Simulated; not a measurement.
Computed with an electronic-structure code on PBE0-D4/def2-TZVP structures; ΔE is electronic, products minus reactants. CCSD(T)/CBS adds triple-zeta CCSD(T) − MP2 to the extrapolated MP2 energy (def2 sets, frozen cores). This one scheme is used for every species. DFT in def2-TZVPP. Each species was taken in one conformer, which may not be the lowest.

Reaction (ligand exchange at the Al–O bond): `C[O][Al]([Cl])[Cl]` + `CCO` → `CC[O][Al]([Cl])[Cl]` + CH₃OH

`C[O][Al]([Cl])[Cl]`:

Cartesian coordinates in Å:
```
C -0.363 -0.259 -1.263
O 0.586 -0.041 -0.255
Al 0.548 0.284 1.377
Cl -1.263 0.456 2.387
Cl 2.333 0.518 2.399
H -1.390 -0.200 -0.888
H -0.212 -1.248 -1.704
H -0.240 0.489 -2.052
```

`CCO`:

Cartesian coordinates in Å:
```
C -0.874 -0.167 -0.205
C 0.428 0.462 0.241
O 1.427 -0.493 0.534
H -1.637 0.597 -0.374
H -1.243 -0.864 0.550
H -0.744 -0.717 -1.143
H 0.279 1.022 1.168
H 0.782 1.178 -0.514
H 1.582 -1.018 -0.256
```

`CC[O][Al]([Cl])[Cl]`:

Cartesian coordinates in Å:
```
C 1.458 -0.756 0.066
C 0.671 0.469 -0.338
O -0.442 0.651 0.506
Al -2.088 0.445 0.359
Cl -2.925 -0.183 -1.439
Cl -3.305 0.827 1.991
H 2.348 -0.859 -0.560
H 0.856 -1.660 -0.048
H 1.774 -0.681 1.108
H 1.299 1.363 -0.259
H 0.354 0.385 -1.385
```

CH₃OH:

Cartesian coordinates in Å:
```
C 0.027 -0.054 0.351
O 0.453 0.309 -0.942
H 0.878 0.087 1.019
H -0.281 -1.106 0.409
H -0.797 0.573 0.712
H -0.280 0.191 -1.549
```

Task: Is it downhill or uphill in electronic energy at CCSD(T)/CBS, and by how much? (Best estimate.)

Result: the program gave: Nearly level: ΔE = -0.02 eV.

Task: What do these levels give: ωB97X-V, PBE-QIDH, PBE, r2SCANh, MP2/def2-TZVPP, SCS-MP2/def2-TZVPP? (An estimate is asked.)

Result: Computed: ωB97X-V -0.01, PBE-QIDH -0.01, PBE 0.00, r2SCANh -0.01, MP2/def2-TZVPP -0.02, SCS-MP2/def2-TZVPP -0.02 eV.

Task: What do rigid-rotor, harmonic-oscillator terms from PBE0-D4/def2-TZVP frequencies (298.15 K, 1 bar) make of the CCSD(T)/CBS value? (Estimate.)

Result: Computed: ΔZPE = -0.01 eV, ΔH = -0.02 eV, ΔS = 3 J/(mol·K), ΔG = -0.03 eV. Modes under 50 cm⁻¹ make the entropy rough.

Largest T1 diagnostic among the species: 0.010.

Leaving LDA and LC-ωPBE aside and taking each functional with its dispersion term where it has one, the values, not all of them listed here, spread over 0.01 eV, from BHLYP-D4 to B2PLYP.

Wall times of runs on species here (6 to 11 atoms): LC-wPBE/def2-TZVPP single point, 2.3 s on 4 threads; PBE0-D4/def2-TZVPP single point (4 runs), 1.2 to 3.4 s each on 2 to 4 threads; BHLYP-D4/def2-TZVPP single point (4 runs), 1.3 to 3.6 s each on 2 to 4 threads; PBE0-D4/def2-TZVP relaxation (4 runs), 6 to 33 s each on 2 to 4 threads; CCSD(T)/def2-TZVPP single point (4 runs), 6.5 s to 2.8 min each on 2 to 4 threads; PBE0-D4/def2-TZVP vibrational analysis (4 runs), 29 s to 3.1 min each on 2 to 4 threads. They ran on Arm Neoverse V1 or Intel Xeon at 2.8 GHz (where recorded). Some hosts were shared with other jobs. The program was a development build.
